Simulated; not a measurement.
(Et2Al-mu-PH2)2 (C₈H₂₄Al₂P₂), relaxed as a singlet with RKS PBE-D4/def2-SVP, starting from the GFN2-xTB geometry. Force threshold 0.03 eV/Å.

Start:

```tsv
atom	x (Å)	y (Å)	z (Å)
Al1	0.930	1.388	0.888
C2	-0.021	2.446	2.294
C3	-1.286	3.152	1.777
C4	2.621	1.646	-0.166
C5	3.009	0.306	-0.812
P6	0.869	-1.022	1.383
Al7	-0.641	-1.672	-0.468
C8	-2.324	-2.027	0.569
C9	-2.766	-0.732	1.271
C10	0.322	-2.670	-1.911
C11	0.356	-1.980	-3.285
P12	-0.627	0.742	-0.919
H13	-0.295	1.851	3.179
H14	0.668	3.215	2.675
H15	-1.741	3.777	2.547
H16	-2.028	2.423	1.451
H17	-1.045	3.787	0.923
H18	2.443	2.379	-0.969
H19	3.484	2.039	0.385
H20	2.112	-0.214	-1.183
H21	3.695	0.433	-1.649
H22	3.485	-0.348	-0.080
H23	2.034	-1.718	1.632
H24	0.320	-1.310	2.619
H25	-2.106	-2.782	1.342
H26	-3.173	-2.435	0.009
H27	-3.264	-0.067	0.565
H28	-3.451	-0.922	2.098
H29	-1.892	-0.196	1.672
H30	-0.190	-3.638	-2.029
H31	1.354	-2.932	-1.629
H32	-0.654	-1.733	-3.614
H33	0.927	-1.053	-3.240
H34	0.813	-2.619	-4.042
H35	-1.813	1.421	-1.115
H36	-0.129	1.066	-2.167
```

Problem. Estimate the energy that the relaxation releases and the steps that it takes.

Solution. 12.9 kcal/mol, in 41 steps; 2.9 min on 4 threads of Intel Xeon 6975P-C on a shared host. The force fell under the threshold at step 34, but the optimiser went on and released 0.006 eV more. No frequencies were taken in this run, so the end may be a saddle point.

Problem. Does the start keep its bonding?

Solution. By distances, no bond broke or formed. The bond that changes most is P12–H35, from 1.38 to 1.43 Å (atoms count from 1).

Problem. Predict the relaxed structure.

Solution. 
```csv
atom,x (Å),y (Å),z (Å)
Al1,1.100,1.567,0.738
C2,0.259,2.873,1.975
C3,-1.177,2.551,2.419
C4,2.935,1.656,-0.020
C5,3.331,0.503,-0.956
P6,0.690,-0.754,1.501
Al7,-0.659,-1.434,-0.453
C8,-2.521,-1.859,0.090
C9,-3.192,-0.857,1.042
C10,0.465,-2.487,-1.710
C11,-0.079,-2.527,-3.148
P12,-0.459,0.949,-1.082
H13,0.922,2.972,2.865
H14,0.292,3.871,1.480
H15,-1.599,3.318,3.104
H16,-1.238,1.579,2.954
H17,-1.873,2.478,1.556
H18,3.032,2.631,-0.552
H19,3.650,1.721,0.831
H20,2.657,0.430,-1.836
H21,4.364,0.605,-1.355
H22,3.286,-0.483,-0.443
H23,1.847,-1.546,1.776
H24,0.023,-0.863,2.760
H25,-2.514,-2.876,0.546
H26,-3.125,-1.966,-0.841
H27,-3.249,0.161,0.601
H28,-4.232,-1.146,1.312
H29,-2.634,-0.754,1.998
H30,0.555,-3.521,-1.303
H31,1.501,-2.081,-1.703
H32,-1.096,-2.974,-3.196
H33,-0.160,-1.509,-3.588
H34,0.563,-3.121,-3.835
H35,-1.677,1.694,-1.120
H36,0.011,1.196,-2.408
```
Bond lengths (bridged metal pairs left out): 4 × C–C 1.54 Å; 4 × Al–P 2.47 to 2.48 Å; 4 × Al–C 1.99 Å; 20 × C–H 1.11 Å; 4 × H–P 1.43 Å.
